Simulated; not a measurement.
Consider the redistribution: `F[CH2][GaH][SnH3]` + `C[SiH2]F` → `[GaH2][SnH3]` + `C[SiH](F)CF`.

Isolated molecules relaxed with PBE0-D4/def2-TZVP; ΔE leaves out vibrations. CCSD(T)/CBS is the MP2 limit (def2-TZVPP, def2-QZVPP) plus CCSD(T) − MP2 in def2-TZVPP, frozen cores. Functionals use def2-TZVPP. def2 core potentials past Kr. For Ga, Sn outer-core shells are correlated without core-valence functions, which leaves a few kJ/mol of doubt a bond. Scalar relativity is left out up to krypton. Each species was taken in one conformer, which may not be the lowest.

Q: Is it downhill or uphill in electronic energy at CCSD(T)/CBS, and by how much? (Best estimate.)

A: the program gave: Downhill: ΔE = -4.2 kJ/mol.

Q: What do these levels give: PBE-D4, PBE0-D4, PBE, r2SCAN, HF/def2-TZVPP, MP2/def2-TZVPP, CCSD/def2-TZVPP, CCSD(T)/def2-TZVPP, HF/def2-QZVPP, MP2/def2-QZVPP, HF/CBS(def2), CCSD/CBS(def2)? (Best estimate.)

A: The calculation gave: PBE-D4 -7.1, PBE0-D4 -9.6, PBE -6.4, r2SCAN -9.3, HF/def2-TZVPP -13.2, MP2/def2-TZVPP -3.8, CCSD/def2-TZVPP -7.1, CCSD(T)/def2-TZVPP -6.2, HF/def2-QZVPP -13.5, MP2/def2-QZVPP -2.8, HF/CBS(def2) -13.6, CCSD/CBS(def2) -5.1 kJ/mol.

Largest T1 diagnostic among the species: 0.014.

In def2-TZVPP, CCSD(T) changes the Hartree–Fock value by +7.0 kJ/mol (the triples alone add +0.9 kJ/mol) and MP2 changes it by +9.4 kJ/mol.

Wall times of runs on species here (7 to 11 atoms): PBE-D4/def2-TZVPP single point (4 runs), 1.8 to 4.9 s each on 2 to 4 threads; CCSD(T)/def2-TZVPP single point (4 runs), 1.9 s to 3.6 min each on 2 to 4 threads, plus one NVIDIA H100 GPU for one of the runs. They ran on AMD EPYC 7R13 or Arm Neoverse V2 (where recorded). Some hosts and some GPUs were shared, so the times are rough. The program was a development build.
